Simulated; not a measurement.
Program: an electronic-structure code. Geometries: PBE0-D4/def2-TZVP. ΔE: electronic, gas phase. CCSD(T)/CBS adds triple-zeta CCSD(T) − MP2 to the extrapolated MP2 energy (def2 sets, frozen cores). This one scheme is used for every species. Functionals use def2-TZVPP. B3LYP here is the variant with VWN-RPA as its local correlation; programs differ in this. Each species was taken in one conformer, which may not be the lowest.

Consider the formal exchange of groups at a B–O bond: `CCB(S)O[SiH3]` + `O=CF` → `CCB(F)S` + `O=CO[SiH3]`.

```tsv
level	ΔE (kJ/mol)	difference from CCSD(T)/CBS
PBE-D4	-33.2	-0.7
r2SCAN-D4	-34.8	-2.3
PBE0-D4	-33.1	-0.6
B3LYP-D4	-30.8	1.7
ωB97X-V	-33.9	-1.4
ωB97M-V	-33.5	-1.0
B2PLYP	-35.9	-3.4
PBE	-37.7	-5.2
r2SCAN	-36.5	-4.0
PBE0	-37.3	-4.8
B3LYP	-37.8	-5.3
HF/def2-TZVPP	-38.2	-5.7
MP2/def2-TZVPP	-32.0	0.5
SCS-MP2/def2-TZVPP	-32.1	0.4
CCSD/def2-TZVPP	-33.3	-0.8
CCSD(T)/def2-TZVPP	-32.8	-0.3
HF/def2-QZVPP	-37.5	-5.0
MP2/def2-QZVPP	-31.6	0.9
SCS-MP2/def2-QZVPP	-31.8	0.7
HF/CBS(def2)	-37.4	-4.9
MP2/CBS(def2)	-31.7	0.8
CCSD/CBS(def2)	-33.0	-0.5
CCSD(T)/CBS	-32.5	0
```

Largest T1 diagnostic among the species: 0.016.

The D4 term adds +7.0 kJ/mol with B3LYP and +4.3 kJ/mol with PBE0; it sums over pairs of atoms, weighted by their polarisabilities, and B3LYP, whose exchange is more repulsive, gets the larger term. In def2-TZVPP, CCSD(T) changes the Hartree–Fock value by +5.5 kJ/mol (the triples alone add +0.5 kJ/mol) and MP2 changes it by +6.2 kJ/mol.

CCSD(T)/CBS has its own doubt, a few kJ/mol and more with outer-core shells, so smaller differences from it don't rank the levels.

Wall-clock times of runs on species here (4 to 15 atoms): PBE0-D4/def2-TZVPP single point (4 runs), 0.4 to 2.4 s each on 2 to 4 threads, plus one NVIDIA H100 GPU for one of the runs; PBE0-D4/def2-TZVP vibrational analysis (3 runs), 5.5 s to 2.1 min each on 2 to 4 threads. They ran on various AMD EPYC and Arm Neoverse processors. The hosts and some GPUs were shared, and the program was a development build.
